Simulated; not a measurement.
Values are calculated unless marked as measured or tabulated.
All-electron atom: Pu II in [Rn] 5f6 7p1 (not the ground configuration). Level of theory: scalar-relativistic Kohn-Sham, PBEsol, spin-polarised, spherical densities, finite nucleus; open shells are filled with parallel spins first (spin-orbit coupling, left out, can overturn this in heavy ions); Fermi nuclear charge, rms radius 5.8948 fm (a radial shooting solver on a logarithmic mesh with Libxc functionals).

Normalised radial functions P(r) = r R(r), r in bohr:

```
   r/bohr * 6s down (the largest magnitude, 1.01, reaches the edge; | marks zero)
0.0007404                             | *
 0.001028                             | *
 0.001416                             | *
 0.001965                             |  *
 0.002728                             |  *
 0.003787                             |  *
 0.005257                             |   *
 0.007297                             |  *
  0.01005                             | *
  0.01395                             *
  0.01937                           * |
  0.02688                         *   |
  0.03732                        *    |
   0.0518                          *  |
  0.07134                             |  *
  0.09904                             |      *
   0.1375                             |   *
   0.1908                       *     |
   0.2649                   *         |
   0.3678                             |  *
   0.5065                             |              *
   0.7031                             |   *
    0.976          *                  |
    1.355  *                          |
    1.881           *                 |
     2.59                       *     |
    3.596                            *|
    4.991                             *
    6.929                             *
    9.619                             *
    13.35                             *
```

6s down: eigenvalue -54.475 eV, 5 radial nodes at r = 0.0148, 0.0612, 0.157, 0.346, 0.747 bohr, <r> = 1.43 bohr, 90 % of the charge inside 2.03 bohr.

Time and hardware: the run behind this took 0.28 s of wall time on one thread (processor not recorded).
